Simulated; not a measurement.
Reactions of C$_{3}$H$_{8}$OS, SMILES `COCSC`.

Gas-phase electronic energies from the program, PBE0-D4/def2-TZVP geometries. CCSD(T)/CBS adds triple-zeta CCSD(T) − MP2 to the extrapolated MP2 energy (def2 sets, frozen cores). This one scheme is used for every species. DFT in def2-TZVPP. Triplets are unrestricted, without spin–orbit coupling. One conformer a species, not always the lowest.

| reaction | CCSD(T)/CBS(def2) (eV) |
| --- | --- |
| `COCSC` → `CCC(O)S` | ? |
| `COCSC` + H₂ → `CSC` + CH₃OH | -0.83 |
| `COCSC` → `[CH2]` (triplet) + `COCS` | 4.50 |
| `COCSC` + `COCCO` → `COCCOC` + `CSCO` | 0.11 |
| `COCSC` + `OBCl` → `COBCl` + `COCS` | 0.56 |

Task: Fill in the missing values. (Best estimate.)

Result: the program gave: `COCSC` → `CCC(O)S`: -0.57 eV.

Largest T1 diagnostic: 0.012, for `COBCl`.

Wall-clock times of runs on species here: PBE0-D4/def2-TZVP vibrational analysis (9 runs), 0.15 s to 3.2 min each. They ran on 2 to 4 threads of various AMD EPYC and Arm Neoverse processors (where recorded), plus one NVIDIA H100 GPU for one of the runs. Some shared hosts and GPUs; development build.
